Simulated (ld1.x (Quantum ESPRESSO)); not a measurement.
Before and after: TM semilocal potential for astatine

- Element: astatine
- Generator: ld1.x (Quantum ESPRESSO) 7.5
- Type: norm-conserving Troullier–Martins (semilocal form)
- Functional: PBE
- Relativity: scalar-relativistic
- Frozen core: [Xe] 4f14 5d10
- Valence charge: 7
- Reference configuration: 6s2 6p5
- Partial waves: 6p (bound): rc 2.10 bohr; 6d channel at -0.2 Ry: rc 2.25 bohr; 6s (bound): rc 1.60 bohr
- Local potential: the s channel
- Core correction: Bessel-smoothed model core inside 1.15 bohr

Change: all radii but the core radius scaled by about 1.10 (s 1.76, p 2.32, d 2.48 bohr).

Cutoffs: the cutoffs (Ry, on a coarse ladder) from which the occupation-weighted sum of valence levels, in a spherical-Bessel basis at the reference potential, stays within 10 and 1 mRy of its value at 400 Ry; they do not see the model core or the augmentation charge, which bear on the density cutoff. Errors are all-electron minus pseudo energies relative to the spin-unpolarised reference configuration.

Problem. How do hardness, ghosts and transferability respond?

Solution. The potential gets softer (35 Ry and 70 Ry → 30 Ry and 55 Ry); the errors of the 7 common tests hardly move; neither file shows a bound ghost. A larger radius leaves more room for a smooth pseudo-wave, so fewer plane waves are needed. A semilocal file is local in each channel, so a ghost entry of none says nothing of the separable form that plane-wave codes build from it.

| quantity | base | changed |
| --- | --- | --- |
| cutoff, loose | 35 Ry | 30 Ry |
| cutoff, tight | 70 Ry | 55 Ry |
| bound ghosts | none | none |
| error for 6s2 6p4, meV [ΔE 10.48 eV] | -8.0 | -8.1 |
| error for 6s2 6p3, meV [ΔE 29.19 eV] | -37 | -38 |
| error for 6s2 6p2, meV [ΔE 56.81 eV] | -117 | -119 |
| error for 6s1 6p5, meV [ΔE 24.02 eV] | -44 | -43 |
| error for 6s2 6p5.3, meV [ΔE -1.68 eV] | +0.7 | +0.7 |
| error for 6s1 6p6, meV [ΔE 12.87 eV] | -29 | -27 |
| error for 6s2 6p1, meV [ΔE 93.93 eV] | -293 | -298 |

Of two timed runs behind this, the shorter took 1.5 s of wall time and the longer 1.6 s, on one thread (processor not recorded).
